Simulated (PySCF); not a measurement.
Computed properties of Ga(Cl)2(OH)(OH2) (Cl2GaH3O2), SMILES O.[OH][Ga]([Cl])[Cl] (of its parts, which are bonded in the computed structure), neutral, multiplicity 1

Ga(Cl)2(OH)(OH2) (Cl₂GaH₃O₂), SMILES O.[OH][Ga]([Cl])[Cl] (of its parts, which are bonded in the computed structure), neutral, multiplicity 1. Coordinates come from a B3LYP-D3(BJ)/def2-SVP optimisation. The structure was generated by enumeration; whether it is a known compound was not checked. The values are those of a single conformer. All values are computed for the isolated molecule unless a solvent is named; none is compared with measurement here.

**Structure.** All 18 harmonic modes at B3LYP-D3(BJ)/def2-SVP (PySCF) are real, so it is a minimum.

**Vibrations.** The strongest infrared lines (harmonic, unscaled, degenerate partners summed) lie at 602 cm⁻¹ (309 km/mol, H 80 %, O 15 %), 3801 cm⁻¹ (147 km/mol, H 93 %), 806 cm⁻¹ (106 km/mol, H 91 %). The softest mode is at 99 cm⁻¹ and the zero-point energy is 25.8 kcal/mol.

**Electronic structure.** ωB97X/def2-TZVP (PySCF) places the frontier levels at -11.22 and 1.18 eV, a gap of 12.40 eV, and gives a dipole moment of 3.53 D and a mean polarisability of 57.9 bohr³. PBE/def2-TZVP (PySCF) at the same geometry gives -7.18 and -1.83 eV, so its gap is 7.05 eV narrower. An orbital gap is neither the optical nor the fundamental gap.

**Excitations.** TDDFT-CAM-B3LYP/def2-SVPD (PySCF) has S1 at 6.57 eV (189 nm, f = 0.003, weak); the most intense of the 10 singlets computed lies at 7.16 eV (f = 0.11). T1 (TDA) is at 6.21 eV. TDDFT-PBE/def2-SVPD (PySCF) puts S1 at 5.33 eV. No vertical singlet excitation falls in the visible range (under 3.1 eV).

**NMR.** GIAO shifts at PBE0/pcSseg-1 (PySCF) (non-relativistic, atoms alike by connectivity averaged): ¹H from 1.8 to 3.9 ppm against TMS. Without spin–orbit terms, shifts of atoms bonded to Cl or Br come out too high.
